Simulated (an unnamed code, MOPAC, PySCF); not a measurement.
Enthalpy of formation at 298 K: 12 cases among radicals of boron compounds, in kcal/mol, species as SMILES. Conventions: no dispersion term unless named; non-relativistic; spin-orbit terms left out; valence correlation only; 6-311+G** with 5d; open shells spin-unrestricted; 6-31G* and kin with 6d, 5d where marked. CBS(X,Y): correlation extrapolated as X^-3; Hartree-Fock from the larger set. Ab initio and DFT rows: single points at B3LYP-D3(BJ) geometries (unnamed code), with unscaled harmonic terms from B3LYP/6-31G* (unnamed code) at its own minima, enthalpies of formation by atomisation with measured atoms. Semi-empirical rows: MOPAC heats of formation at their own minima for 298 K.

Coupled cluster (unnamed code) is a level with limits of its own, used here on species with T1 under 0.025 (0.045 for open shells) and stable references: (a) CCSD(T)/CBS(aug-cc-pVTZ,aug-cc-pVQZ); (b) CCSD(T)/CBS(cc-pVTZ,cc-pVQZ).

| species | atoms | coupled cluster | difference of PM3 (MOPAC) | difference of HF/6-31G* (unnamed code) | difference of HF/6-311+G** (unnamed code) | difference of BP86/6-31G* (5d) (PySCF) | difference of B3LYP/STO-3G (unnamed code) | difference of B3LYP/def2-TZVPD (unnamed code) | difference of PBE0/def2-TZVPD (unnamed code) |
|---|---|---|---|---|---|---|---|---|---|
| B(C)([O])O | 8 | -104.8 (a) | -16.3 | 198.5 | 199.7 | -25.8 | -109.9 | -0.2 | -2.8 |
| [CH2]B(O)O | 8 | -122.0 (a) | -15.2 | 211.6 | 207.7 | -16.0 | -78.3 | 3.7 | 0.6 |
| [NH]B(N)O | 8 | -66.2 (a) | -10.6 | 237.7 | 229.4 | -19.1 | -46.6 | -4.9 | -2.5 |
| C[CH]B(F)F | 9 | -152.4 (b) | -21.9 | 202.3 | 214.0 | -34.1 | -139.6 | 1.8 | -6.3 |
| O([CH2])B(O)O | 9 | -179.1 (b) | -19.3 | 266.1 | 263.1 | -21.6 | -64.3 | 5.5 | 1.8 |
| CN[B]O | 9 | -42.2 (b) | -17.9 | 235.9 | 232.2 | -24.8 | -101.0 | -1.9 | -4.9 |
| CB([O])C | 10 | -42.6 (a) | -16.7 | 214.9 | 220.0 | -37.9 | -195.8 | -4.1 | -8.3 |
| NB(N)[CH2] | 10 | -15.3 (a) | -7.1 | 258.1 | 250.7 | -23.5 | -121.2 | -6.5 | -6.9 |
| B(O)(O)[N]C | 10 | -120.7 (b) | -21.8 | 282.0 | 279.1 | -29.4 | -89.8 | -0.1 | -2.4 |
| CC[B]N | 11 | 20.3 (b) | -16.4 | 250.1 | 248.9 | -30.9 | -179.6 | -3.4 | -9.4 |
| C[B]NC | 11 | 24.8 (b) | -16.6 | 248.0 | 248.9 | -34.6 | -185.8 | -4.4 | -9.9 |
| B(OC)([CH2])C | 13 | -41.8 (b) | -17.4 | 288.6 | 294.5 | -40.1 | -239.2 | 1.1 | -6.7 |

```
level                      cases  mean signed difference  mean absolute difference  median absolute difference  largest absolute difference
-------------------------  -----  ----------------------  ------------------------  --------------------------  ---------------------------
PM3 (MOPAC)                   12                  -16.43                     16.43                       16.65                         21.9
HF/6-31G* (unnamed code)            12                  241.15                    241.15                      242.85                        288.6
HF/6-311+G** (unnamed code)         12                  240.68                    240.68                      240.55                        294.5
BP86/6-31G* (5d) (PySCF)      12                  -28.15                     28.15                       27.60                         40.1
B3LYP/STO-3G (unnamed code)         12                 -129.26                    129.26                      115.55                        239.2
B3LYP/def2-TZVPD (unnamed code)     12                   -1.12                      3.13                        3.55                          6.5
PBE0/def2-TZVPD (unnamed code)      12                   -4.81                      5.21                        5.60                          9.9
```

PM3 lies above in 0 of 12 cases and within 2 kcal/mol in 0; mean signed difference -16.43 kcal/mol, mean absolute 16.43 kcal/mol (16.87 over the 6 cases of up to 9 atoms, 16.00 over the larger). These figures hold for the species listed.

How the rows were picked: cases drawn at random among the computed members of the class with clean coupled-cluster diagnostics. The batch they came from held 47 cases of this property in the class: 0 with a tabulated value, 38 with clean coupled cluster alone, 9 with neither, which enter no statistics. The levels are drawn from those run on every case listed, the commonest habits more often. No case is left out for the size of its miss. Left out are saddle points of the reference geometry, anions that the best level run finds unbound, excited spin states, species near biochemistry, 298 K rows of species without real B3LYP wavenumbers, cases with under five habitual levels, runs that failed or that the program found above a lower state of the same kind, table entries that another table contradicts, and a share of species set aside by lot.
